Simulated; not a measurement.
The numbers below are computed, except where a source is named.
Problem. Md XLIV, configuration [Kr] 4d10 4f12. Code: a radial shooting solver on a logarithmic mesh with Libxc functionals. Model: Dirac Kohn-Sham, exchange-only PBE, spin-unpolarised, spherical densities, finite nucleus; open shells fill j = l - 1/2 first; Fermi nuclear charge, rms radius 5.89 fm (estimated from 0.836 A^(1/3) + 0.57 fm). Some entries of the table are withheld. Estimate them.

orbital,occ.,eigenvalue (eV),r(max) (bohr)
1s1/2,2,-147450.7,0.006778
2s1/2,2,-29900.81,(1)
2p1/2,2,-29033.60,0.02890
2p3/2,4,-22868.29,0.03907
3s1/2,2,-8951.698,0.1186
3p1/2,2,-8545.842,0.1090
3p3/2,4,-7082.026,0.1289
3d3/2,4,-6446.127,0.09826
3d5/2,6,-6166.095,0.1034
4s1/2,2,-3499.981,0.2607
4p1/2,2,-3309.693,(2)
4p3/2,4,-2890.057,(3)
4d3/2,4,-2591.101,0.2764
4d5/2,6,-2514.534,0.2860
4f5/2,6,-2127.791,0.2348
4f7/2,6,-2105.247,0.2387

Solution. 
(1) 2s1/2 r(max) (bohr): 0.04182
(2) 4p1/2 r(max) (bohr): 0.2553
(3) 4p3/2 r(max) (bohr): 0.2911

The calculation behind this took 0.15 s of wall time on one thread (processor not recorded).
